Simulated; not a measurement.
The numbers below are computed, except where a source is named.
Am XXV, configuration [Xe] 4f14 5d1 6s2 (not the ground configuration). Level of theory: scalar-relativistic Kohn-Sham, PBEsol, spin-polarised, spherical densities, finite nucleus; open shells are filled with parallel spins first (spin-orbit coupling, left out, can overturn this in heavy ions); Fermi nuclear charge, rms radius 5.9048 fm (a radial shooting solver on a logarithmic mesh with Libxc functionals).

Radial electron density D(r) = 4 pi r^2 rho(r):

```
   r/bohr * D(r) (the largest magnitude, 188, reaches the edge; | marks zero)
 0.002461 |                    *
  0.00282 |                       *
  0.00323 |                          *
 0.003731 |                             *
 0.004274 |                                *
 0.004936 |                                   *
 0.005656 |                                     *
 0.006479 |                                       *
 0.007483 |                                       *
 0.008573 |                                       *
 0.009901 |                                       *
  0.01134 |                                     *
    0.013 |                                    *
  0.01501 |                                   *
   0.0172 |                                   *
  0.01986 |                                    *
  0.02275 |                                       *
  0.02628 |                                           *
   0.0301 |                                                *
  0.03449 |                                                    *
  0.03983 |                                                      *
  0.04563 |                                                     *
   0.0527 |                                                 *
  0.06038 |                                             *
  0.06917 |                                          *
  0.07989 |                                           *
  0.09153 |                                               *
   0.1057 |                                                   *
   0.1211 |                                                    *
   0.1399 |                                              *
   0.1602 |                                       *
   0.1836 |                                 *
    0.212 |                                *
   0.2429 |                                   *
   0.2805 |                                     *
   0.3214 |                                  *
   0.3682 |                           *
   0.4252 |                   *
   0.4872 |             *
   0.5626 |         *
   0.6446 |       *
   0.7385 |     *
   0.8529 |   *
   0.9771 | *
    1.128 |*
    1.293 |*
    1.493 *
    1.711 *
     1.96 *
    2.263 *
    2.593 *
```

D(r) has 4 maxima, at r = 0.00804, 0.0402, 0.114, 0.278 bohr, and minima at 0.0164, 0.0714, 0.200 bohr, inside which lie 1.83, 10.78, 30.23 electrons.

The calculation behind this took 0.23 s of wall time on one thread (processor not recorded).
